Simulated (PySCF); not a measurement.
B(NMe3)H3, C3H12BN.
Cartesian coordinates in Å at the PBE0-D3(BJ)/def2-SVP level; atoms count from 1:
```
atom  x, y, z in Å
B1     0.023    0.010   -1.591
N2    -0.002   -0.001    0.050
C3     0.638    1.226    0.550
C4    -1.399   -0.057    0.511
C5     0.731   -1.179    0.538
H6     0.641    1.242    1.653
H7     0.090    2.094    0.165
H8     1.666    1.268    0.171
H9    -1.936    0.816    0.122
H10   -1.868   -0.962    0.107
H11   -1.444   -0.068    1.613
H12    0.259   -2.082    0.132
H13    1.762   -1.132    0.169
H14    0.725   -1.213    1.639
H15    1.208    0.040   -1.904
H16   -0.586    1.020   -1.926
H17   -0.536   -1.024   -1.940
```

The closed-shell ground state was solved at several levels (PySCF, density fitting, gas phase, non-relativistic).

```json
{"level": "PBE0/pcSseg-1", "basis functions": "145", "total energy (Eh)": "-200.8500", "HOMO (eV)": "-7.62", "LUMO (eV)": "0.86", "gap (eV)": "8.48", "dipole (D)": "5.21"}
{"level": "B3LYP/pcJ-1", "basis functions": "255", "total energy (Eh)": "-201.1593", "HOMO (eV)": "-7.46", "LUMO (eV)": "0.59", "gap (eV)": "8.05", "dipole (D)": "5.17"}
{"level": "KT2/pcSseg-1", "basis functions": "145", "total energy (Eh)": "-204.5449", "HOMO (eV)": "-6.36", "LUMO (eV)": "-0.11", "gap (eV)": "6.25", "dipole (D)": "5.04"}
```

Question: Estimate the row for wB97X-D/def2-SVPD, a basis of 196 functions; the other rows only guide the guess.

Answer: Total energy -200.9360 Eh, HOMO -9.58 eV, LUMO 1.94 eV, gap 11.52 eV, dipole 5.01 D.

Question: Over all these levels, which gives the widest orbital gap and which the narrowest?

Answer: wB97X-D/def2-SVPD (range-separated hybrid) has the widest, 11.52 eV, and KT2/pcSseg-1 (GGA) the narrowest, 6.25 eV. Functional and basis both differ between the two, so the spread mixes both effects.

Question: How far do the dipole and the HOMO energy spread over the levels?

Answer: The dipole runs from 5.01 to 5.21 D (mean 5.11 D) and the HOMO from -9.58 to -6.36 eV.

Note: wB97X-D ran without an empirical dispersion term, which enters the total energy and its gradient alone.

Wall time of the runs with 17 atoms in the input: PBE0/pcSseg-1 NMR shielding, 42 s; KT2/pcSseg-1 NMR shielding, 53 s; TDDFT wB97X-D/def2-SVPD, 69 s; B3LYP/pcJ-1 indirect spin-spin coupling, 86 s. They ran on one thread of AMD EPYC. This isn't a like-for-like benchmark. The hosts were shared with other jobs, which can slow a run.
